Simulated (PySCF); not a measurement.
Here is a job for PySCF.
```python
from pyscf import gto, scf, dft

mol = gto.Mole()
mol.atom = '''
    Se    0.00136488    0.00124916    0.68646471
    Cl    1.04133364    1.25945705   -0.69083200
    Cl   -1.04406340   -1.26195537   -0.68209743
'''
mol.basis = 'def2-svp'
mol.verbose = 4
mol.build()

mf = dft.RKS(mol)
mf.xc = 'r2scan'
mf.kernel()
```

Q: Predict the total energy from R2SCAN/def2-SVP (PySCF).

A: -3321.302793 Ha

Q: What is the computed number of basis functions (R2SCAN/def2-SVP)?

A: 68

Q: Estimate the dipole moment that R2SCAN/def2-SVP returns for this input.

A: 1.07 D

Q: What is the computed nuclear repulsion energy (R2SCAN/def2-SVP)?

A: 333.1576 Eh

Q: Predict the Mulliken (on the basis functions themselves) charges in atom order from R2SCAN/def2-SVP.

A: Se1 0.29, Cl2 -0.15, Cl3 -0.15

Q: Give the HOMO-LUMO gap at the level R2SCAN/def2-SVP.

A: 2.75 eV
